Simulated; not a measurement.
## Abstraction of Cl: SnCl4 + C2H5Si2 → SnCl3 + C2H5ClSi2

Species: SnCl4 (tin tetrachloride) `[Cl][Sn]([Cl])([Cl])[Cl]`, singlet; C2H5Si2 `[SiH2]C#C[SiH3]`, doublet; SnCl3 `[Cl][Sn]([Cl])[Cl]`, doublet; C2H5ClSi2 `[SiH3]C#C[SiH2]Cl`, singlet. A radical takes Cl: the energy is the difference in strength between the Sn–Cl bond broken and the Si–Cl bond made.

Shapes, held fixed at every level: PBE0-D4/def2-TZVP. Programs: an electronic-structure code. Electronic energies: no zero-point or thermal term.

```tsv
level	kind	ΔE (kJ/mol)	core time (sum over the molecules)
HF/def2-SVP	Hartree–Fock	-91.4	–
HF/def2-TZVPP	Hartree–Fock	-94.4	–
SPW92/def2-TZVPP	LDA	-115.0	25 s
PBE-D4/def2-TZVPP	GGA	-110.5	38 s
r2SCAN-D4/def2-TZVPP	meta-GGA	-105.5	76 s
B3LYP-D4/def2-TZVPP	global hybrid	-115.7	76 s
wB97X-V/def2-TZVPP	range-separated hybrid	-107.0	2.1 min
B2PLYP/def2-TZVPP	double hybrid	-114.7	94 s
```

B2PLYP/def2-TZVPP gives ΔE = -114.7 kJ/mol; the levels span -115.7 to -91.4. The median of the levels is -108.7. No measured value is set beside it here. Spin contamination: C2H5Si2 (⟨S²⟩ up to 0.88). Open shells run unrestricted unless RO is named. For atoms past krypton def2 sets carry core potentials with scalar relativity. Correlated rows may include outer-core shells of Sn, which these sets cover unevenly. Core time is wall time times threads, on shared x86 and Arm servers, and rough.

Timing: 33 timed runs behind this (inputs of 4 to 10 atoms) took 0.9 s to 2.7 min of wall time each (median 6 s), on 2 to 4 threads of Arm Neoverse V1 or Arm Neoverse V2 (where recorded), plus one NVIDIA H100 GPU for one of the runs. Some hosts and some GPUs were shared, and the program was a development build.
